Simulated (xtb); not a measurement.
The aim was a calculation of Cl6W, charge -1, doublet, geometry from GFN2-xTB (such geometries of metal compounds can be far from the true shape) (the multiplicity is a formal guess) with GFN2-xTB with ALPB(water) (xtb).

Input for xtb:
```
$ xtb mol.xyz --gfn 2 --chrg 0 --uhf 1 --alpb water --json

# file mol.xyz
7

W      0.00000000     0.00000000    -0.00000000
Cl     2.07455780     0.87757364    -0.67268302
Cl     0.67918632     0.11721468     2.24753079
Cl    -0.67918632    -0.11721468    -2.24753079
Cl    -2.07455780    -0.87757364     0.67268302
Cl    -0.87255021     2.17774040     0.15010296
Cl     0.87255021    -2.17774040    -0.15010296
```

The log (banner, timings and long lists left out):

```
   ID    Z sym.   atoms
    1   74 W      1
    2   17 Cl     2-7

           -------------------------------------------------
          |                Calculation Setup                |
           -------------------------------------------------

           -------------------------------------------------
          |                 G F N 2 - x T B                 |
           -------------------------------------------------

      * Solvation model:               ALPB
        Solvent                        water
        Parameter file                 internal GFN2-xTB/ALPB
        Dielectric constant                8.0200E+01
        Reference state                gsolv [1 M gas/solution]
        Free energy shift                  1.0808E-03 Eh       6.7819E-01 kcal/mol
        Temperature                        2.9815E+02 K
        Density                            1.0000E+00 kg/L
        Solvent mass                       1.8000E+01 g/mol
        Interaction kernel             P16
        Born radius scaling (c1)           1.4744E+00
        Born radii integrator          GBOBC
        Born offset                        0.0000E+00 a0       0.0000E+00 AA
        H-bond correction              true
        Ion screening                  false
        Surface tension                    1.0000E-05 Eh       1.5569E+01 dyn/cm
        Grid points                               230 per atom

          ...................................................
          :                      SETUP                      :
          :.................................................:
          :  # basis functions                  70          :
          :  # atomic orbitals                  63          :
          :  # shells                           21          :
          :  # electrons                        48          :
          :  max. iterations                   250          :
          :  Hamiltonian                  GFN2-xTB          :
          :  restarted?                      false          :
          :  GBSA solvation                   true          :
          :  PC potential                    false          :
          :  electronic temp.          300.0000000     K    :
          :  accuracy                    1.0000000          :
          :  -> integral cutoff          0.2500000E+02      :
          :  -> integral neglect         0.1000000E-07      :
          :  -> SCF convergence          0.1000000E-05 Eh   :
[...]
         :: total energy             -30.045598197848 Eh    ::
[...]
                  HL-Gap            0.0736673 Eh            2.0046 eV
             Fermi-level           -0.4184220 Eh          -11.3858 eV

     #   Z          covCN         q      C6AA      α(0)
     1  74 W        5.131     0.938   407.130    44.502
     2  17 Cl       0.867    -0.156   104.000    15.601
     3  17 Cl       0.867    -0.156   104.000    15.601
     4  17 Cl       0.867    -0.156   104.000    15.601
     5  17 Cl       0.867    -0.156   104.000    15.601
     6  17 Cl       0.867    -0.156   104.000    15.601
     7  17 Cl       0.867    -0.156   104.000    15.601

 Mol. C6AA /au·bohr⁶  :       6540.932082
 Mol. C8AA /au·bohr⁸  :     417710.862635
 Mol. α(0) /au        :        138.109930

Wiberg/Mayer (AO) data.
largest (>0.10) Wiberg bond orders for each atom

 ---------------------------------------------------------------------------
     #   Z sym  total        # sym  WBO       # sym  WBO       # sym  WBO
 ---------------------------------------------------------------------------
     1  74 W    7.178 --     7 Cl   1.196     6 Cl   1.196     5 Cl   1.196
                             2 Cl   1.196     4 Cl   1.196     3 Cl   1.196
     2  17 Cl   1.464 --     1 W    1.196
     3  17 Cl   1.464 --     1 W    1.196
     4  17 Cl   1.464 --     1 W    1.196
     5  17 Cl   1.464 --     1 W    1.196
     6  17 Cl   1.464 --     1 W    1.196
     7  17 Cl   1.464 --     1 W    1.196
 ---------------------------------------------------------------------------

Topologies differ in total number of bonds
Writing topology from bond orders to xtbtopo.mol

molecular dipole:
                 x           y           z       tot (Debye)
 q only:        0.000      -0.000       0.000
   full:       -0.000      -0.000       0.000       0.000
molecular quadrupole (traceless):
                xx          xy          yy          xz          yz          zz
 q only:       -0.000      -0.000       0.000      -0.000       0.000      -0.000
  q+dip:        0.000       0.000      -0.000       0.000      -0.000       0.000
   full:        0.000       0.000      -0.000       0.000      -0.000       0.000

           -------------------------------------------------
          | TOTAL ENERGY              -30.045598197848 Eh   |
          | GRADIENT NORM               0.027000830964 Eh/α |
          | HOMO-LUMO GAP               2.004589306014 eV   |
           -------------------------------------------------

normal termination of xtb
```

Question: What went wrong, and how is it mended?

Answer: The charge was typed as 0. The run ends without an error, but with the wrong result: -30.04560 Eh against -30.41330 Eh for the correct input (230.7 kcal/mol). Signs: 48 electrons, an even count that cannot make a doublet (the run is closed-shell neutral WCl6); gap 2.00 eV in place of 0.00 eV (zero because, in this regular octahedron with no Jahn-Teller distortion, the anion's odd electron is spread equally over three degenerate orbitals); gradient norm 0.027 Eh/bohr in place of 0.001 Eh/bohr. Mend: --chrg -1.
```diff
-$ xtb mol.xyz --gfn 2 --chrg 0 --uhf 1 --alpb water --json
+$ xtb mol.xyz --gfn 2 --chrg -1 --uhf 1 --alpb water --json
```
